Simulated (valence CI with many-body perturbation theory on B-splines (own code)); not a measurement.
Results of a calculation; reference values are marked as such.
**Energy levels of Pu¹²⁺**

Level of theory: valence CI with perturbative core correlation (CI+MBPT): four valence electrons over a frozen Dirac-Fock core [Xe] 4f14 5d10, radial functions for each j: 8 s, 8 p, 9 d, 9 f, 6 g, 3 h, 2 i, with the one-electron correlation potential Σ1, the two-electron term Σ2, the three-electron term Σ3, Breit, model QED; selected CI, second order for the rest, scaled by the run's own slope (own B-spline code, finite nucleus).

No measured spectrum was set against this ion. As an estimate, levels hold to about 250 cm⁻¹ or 0.2 % of their energy and the worst to 1 %, as in measured heavy ions of charge 2 to 7; those with d or f electrons hold less well. Core correlation moves these levels by up to 22000 cm⁻¹, and in measured spectra 5 to 20 % of such shifts remained as error; rates that hang on mixing are uncertain with them.

Levels 46 to 83 of 83, with energies above the lowest level, (6s^2 6p1/2^2) J=0. "Leading %" is the weight of the configuration and term that name the level; weights of strongly mixed levels are sums over their largest components and can fall short, so below about 35 % the name and the second component can differ from the true leading terms, or belong to a minority configuration. In the jj column 3d3/2^4 stands for four electrons in 3d with j = 3/2.

```tsv
No.	Configuration	Term	J	E (cm⁻¹)	Leading %	Second component	Leading jj
46	5f2 6s 6p	5I°	6	398450	37	33 % 5f2 6s 6p 5H°	5f5/2 5f7/2 6s 6p1/2 (67 %)
47	5f2 6s 6p	5F°	1	398620	44	39 % 5f2 6s 6p 3D°	5f5/2^2 6s 6p1/2 (66 %)
48	5f 6s 6p2	5G°	3	401850	20	16 % 5f2 6s 6p 5G°	5f5/2^2 6s 6p1/2 (44 %)
49	5f 6s 6p2	5F°	2	403070	19	18 % 5f 6s 6p2 5G°	5f5/2 6s 6p1/2 6p3/2 (56 %)
50	5f2 6s 6p	5D°	3	403880	15	14 % 5f 6s 6p2 5G°	5f5/2 5f7/2 6s 6p1/2 (38 %)
51	5f 6s 6p2	5F°	1	406550	70	12 % 5f 6s 6p2 3D°	5f5/2 6s 6p1/2 6p3/2 (95 %)
52	5f2 6s 6p	3H°	4	406630	14	12 % 5f2 6s 6p 5G°	5f7/2^2 6s 6p1/2 (41 %)
53	5f2 6s 6p	5G°	6	406890	42	33 % 5f2 6s 6p 3H°	5f5/2 5f7/2 6s 6p1/2 (52 %)
54	5f2 6s 6p	5G°	5	407060	25	11 % 5f2 6s 6p 3G°	5f5/2 5f7/2 6s 6p1/2 (73 %)
55	5f2 6s 6p	5D°	0	407660	71	20 % 5f2 6s 6p 3P°	5f5/2^2 6s 6p1/2 (71 %)
56	5f 6s 6p2	5G°	4	407760	42	16 % 5f 6s 6p2 5D°	5f5/2 6s 6p1/2 6p3/2 (49 %)
57	5f2 6s 6p	3F°	2	407990	11	10 % 5f2 6s 6p 5D°	5f5/2 5f7/2 6s 6p1/2 (62 %)
58	5f2 6s 6p	3G°	3	411460	30	16 % 5f 6s 6p2 5D°	5f5/2 5f7/2 6s 6p1/2 (45 %)
59	5f2 6s 6p	5D°	1	411790	62	18 % 5f2 6s 6p 5P°	5f5/2 5f7/2 6s 6p1/2 (87 %)
60	5f2 6s 6p	5D°	4	411970	29	20 % 5f2 6s 6p 5G°	5f5/2 5f7/2 6s 6p1/2 (79 %)
61	5f2 6s 6p	3I°	7	412580	34	33 % 5f2 6s 6p 5H°	5f7/2^2 6s 6p1/2 (53 %)
62	5f2 6s 6p	3I°	5	412720	43	14 % 5f2 6s 6p 5G°	5f5/2 5f7/2 6s 6p1/2 (71 %)
63	6s2 6p 6d	3F°	2	413270	55	14 % 6s2 6p 6d 1D°	6s^2 6p1/2 6d3/2 (72 %)
64	5f2 6s 6p	3F°	4	414560	27	17 % 5f2 6s 6p 1G°	5f5/2 5f7/2 6s 6p1/2 (51 %)
65	5f 6s 6p2	5G°	5	414960	50	24 % 5f 6s 6p2 5F°	5f7/2 6s 6p1/2 6p3/2 (77 %)
66	5f2 6s 6p	1D°	2	416120	12	11 % 5f2 6s 6p 3F°	5f5/2 5f7/2 6s 6p1/2 (63 %)
67	5f2 6s 6p	3H°	4	416620	30	16 % 5f2 6s 6p 1G°	5f5/2 5f7/2 6s 6p1/2 (61 %)
68	5f2 6s 6p	3F°	3	417030	20	17 % 5f2 6s 6p 3G°	5f5/2 5f7/2 6s 6p1/2 (60 %)
69	5f2 6s 6p	3K°	6	418540	36	31 % 5f2 6s 6p 3I°	5f5/2 5f7/2 6s 6p1/2 (71 %)
70	5f2 6s 6p	5P°	1	419370	30	22 % 5f2 6s 6p 3S°	5f5/2^2 6s 6p1/2 (51 %)
71	5f 6s 6p2	5F°	3	420200	16	12 % 5f 6s 6p2 3D°	5f7/2 6s 6p1/2 6p3/2 (52 %)
72	5f 6s 6p2	5F°	5	421890	16	12 % 5f 6s 6p2 3G°	5f7/2^2 6s 6p1/2 (29 %)
73	5f2 6s 6p	3F°	2	422460	30	10 % 5f2 6s 6p 1D°	5f5/2 5f7/2 6s 6p1/2 (55 %)
74	5f 6s 6p2	3G°	4	423140	17	12 % 5f 6s 6p2 5D°	5f5/2 6s 6p1/2 6p3/2 (41 %)
75	5f2 6s 6p	5D°	2	423310	27	12 % 5f 6s 6p2 5F°	5f7/2 6s 6p1/2 6p3/2 (30 %)
76	5f2 6s 6p	3G°	3	423530	28	20 % 5f 6s 6p2 3F°	5f5/2 6s 6p1/2 6p3/2 (46 %)
77	5f2 6s 6p	3D°	1	423670	21	13 % 5f 6s 6p2 5D°	5f5/2 5f7/2 6s 6p1/2 (44 %)
78	5f 6s 6p2	5F°	2	425230	15	8 % 5f 6s 6p2 3D°	5f5/2 6s 6p1/2 6p3/2 (34 %)
79	5f2 6s 6p	3G°	5	425370	26	22 % 5f2 6s 6p 3H°	5f7/2^2 6s 6p1/2 (59 %)
80	5f 6s 6p2	5D°	0	425860	38	35 % 5f 6s 6p2 3P°	5f5/2 6s 6p1/2 6p3/2 (70 %)
81	5f 6s 6p2	3G°	3	425890	20	18 % 5f2 6s 6p 5D°	5f5/2 5f7/2 6s 6p1/2 (49 %)
82	5f2 6s 6p	3H°	6	426900	18	16 % 5f2 6s 6p 3I°	5f5/2 5f7/2 6s 6p1/2 (57 %)
83	5f2 6s 6p	3P°	2	428730	27	14 % 5f2 6s 6p 5S°	5f7/2^2 6s 6p1/2 (41 %)
```

Where two levels of one J and parity lie close, their mixing, g and order are uncertain.

The run behind this needed 9.2 min of wall time on one thread of Intel Xeon at 2.3 GHz. The host was shared, so the time is rough.
